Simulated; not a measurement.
Coupled-cluster diagnostics for [WSF4]- (WSF4⁻).

Geometry of the doublet (r2SCAN-D4/def2-SVPD):

```xyz
6

W    -0.066   -0.024    0.011
S    -2.069   -0.752    0.356
F     1.155   -1.518   -0.102
F     0.810    0.284    1.706
F    -0.087    1.906   -0.082
F     0.257    0.104   -1.890
```

In the def2 sets W takes a core potential; there is no spin–orbit coupling. Correlated methods freeze 9 core orbitals; core or outer-core shells of W are correlated, in sets that lack core-valence functions. No other spin state of charge -1 was run.

Estimate the CCSD(T) correlation energy, the shares of MP2 and (T), T1 and the reference's ⟨S²⟩ for: charge -1, doublet, own geometry in def2-SVPD; charge 0, singlet, vertical in def2-SVPD; and the rough time on 4 threads of Intel Xeon 6975P-C on a shared host.


| state | basis | correlation (eV) | MP2 share (%) | (T) share (%) | T1 | ⟨S²⟩ (pure) | wall time | remarks |
| --- | --- | --- | --- | --- | --- | --- | --- | --- |
| charge -1, doublet, own geometry | def2-SVPD | -35.789 | 97.6 | 3.7 | 0.022 | 0.78 (0.75) | 1.8 min | – |
| charge 0, singlet, vertical | def2-SVPD | -36.891 | 99.1 | 4.5 | 0.024 | 0.00 (0.00) | 16 s | restricted SCF unstable |
Customary marks for T1 are 0.02 (closed shells), 0.045 (open shells) and about 0.05 (3d metals). T1 exceeds 0.02 in 2 of 2 rows and 0.045 in 0; the higher it lies, the less the single-reference result can be trusted.
